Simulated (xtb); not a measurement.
Br4Zr (SMILES [Br][Zr]([Br])([Br])[Br]), singlet, geometry from GFN2-xTB (such geometries of metal compounds can be far from the true shape), atoms displaced at random by about 0.1 Å a coordinate.

Here is a job for xtb.
```
$ xtb mol.xyz --gfn 1 --opt --json

# file mol.xyz
5

Zr    -0.21975931     0.01450089    -0.06246533
Br     1.70539540    -0.48669995    -1.29455367
Br     0.84973271     0.24753339     2.45146818
Br    -0.92760222     2.20077009    -0.80097291
Br    -1.52202276    -1.71986849    -0.23216939
```

**Question.** Give the total energy at the end of the optimisation at the level GFN1-xTB (xtb 6.7.1).

**Answer.** -17.1542 Eh

**Question.** Give the HOMO-LUMO gap at the level GFN1-xTB.

**Answer.** 2.33 eV
